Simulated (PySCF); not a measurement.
C8H5F3.
Structure used (PBE0-D3(BJ)/def2-SVP), in Å, numbered top down from 1:
```
atom  x, y, z in Å
C1    -2.963   -0.642    0.246
C2    -1.701   -0.220    0.042
C3    -1.289    0.983   -0.695
C4     0.060    1.056   -0.669
C5     0.580   -0.102    0.087
C6     1.961   -0.413    0.360
F7     2.183   -1.527    1.064
C8     3.048    0.290    0.002
F9     3.012    1.401   -0.692
F10    4.268   -0.062    0.305
C11   -0.474   -0.860    0.509
H12   -3.171   -1.554    0.812
H13   -3.817   -0.085   -0.147
H14   -1.974    1.684   -1.171
H15    0.679    1.828   -1.122
H16   -0.421   -1.781    1.087
```

Method: TDDFT B3LYP/def2-SVPD, vertical, gas phase, core orbitals frozen in the response in PySCF.

Broadening: Gaussians 0.3 eV wide at half height, area fixed by f = 4.319×10⁻⁹ ∫ε dν̃. The cross-section is σ = 3.8235×10⁻²¹ ε cm², given in Mb (10⁻¹⁸ cm²). The width is an assumption, not a result. The curve ends short of the highest state used, and states not computed would add to its high-energy end.

λ (nm), σ (Mb) and a bar:
```
    224.8     153.60 ##############################
    231.9      37.27 #######
    239.1       3.99 #
    246.2       0.14 
    253.3       0.00 
    260.4       0.02 
    267.5       0.80 
    274.6       9.22 ##
    281.7      41.33 ########
    288.9      82.48 ################
    296.0      80.38 ################
    303.1      42.71 ########
    310.2      13.44 ###
    317.3       2.69 #
    324.4       0.36 
    331.5       0.04 
    338.6       0.00 
    345.8       0.00 
    352.9       0.03 
    360.0       0.18 
    367.1       0.72 
    374.2       2.16 
    381.3       4.91 #
    388.4       8.66 ##
    395.5      12.18 ##
    402.7      13.98 ###
    409.8      13.32 ###
    416.9      10.76 ##
    424.0       7.50 #
    431.1       4.57 #
    438.2       2.47 
    445.3       1.20 
    452.4       0.53 
    459.6       0.21 
    466.7       0.08 
    473.8       0.03
```

Problem. Where are the band maxima, and which computed states make them?

Solution. 404 nm (3.07 eV), ε about 3700, made up of S1 (100%); 292 nm (4.24 eV), ε about 23000, made up of S2 (100%) (ε in L mol⁻¹ cm⁻¹; maxima over ε = 5, shares over 10%). At its high-energy end, 5.51 eV, the curve is still rising (ε about 39000, from S3 and S5). The states used: S1 3.07 eV (f 0.041); S2 4.24 eV (f 0.257); S3 5.47 eV (f 0.128); S4 5.65 eV (f 0.034); S5 5.67 eV (f 0.668); S6 6.11 eV (f 0.0001).

Problem. Coming from long wavelengths, where does ε first pass 100 L mol⁻¹ cm⁻¹?

Solution. At about 455 nm (2.73 eV), 0.34 eV below S1.

Problem. Does any computed singlet lie in the visible range?

Solution. S1 lies in the visible range (380 to 750 nm), at 404 nm, f = 0.041; light of that wavelength is violet, and its complementary colour is yellow-green.

Problem. On this curve, what absorbance would a 10⁻⁴ mol/L sample give at 450 nm over a 1 cm path?

Solution. 450 nm is 2.755 eV, where ε is about 180 L mol⁻¹ cm⁻¹, so A = ε c l ≈ 0.018 (Beer–Lambert, with the gas-phase spectrum and the assumed width).

One conformer stands for the species.

Run time: the TDDFT B3LYP/def2-SVPD run behind this (16 atoms in its input) took 2.6 min of wall time on one thread of Arm Neoverse N1, with a peak memory of 1.1 GiB. The host was shared with other jobs, which can slow a run.
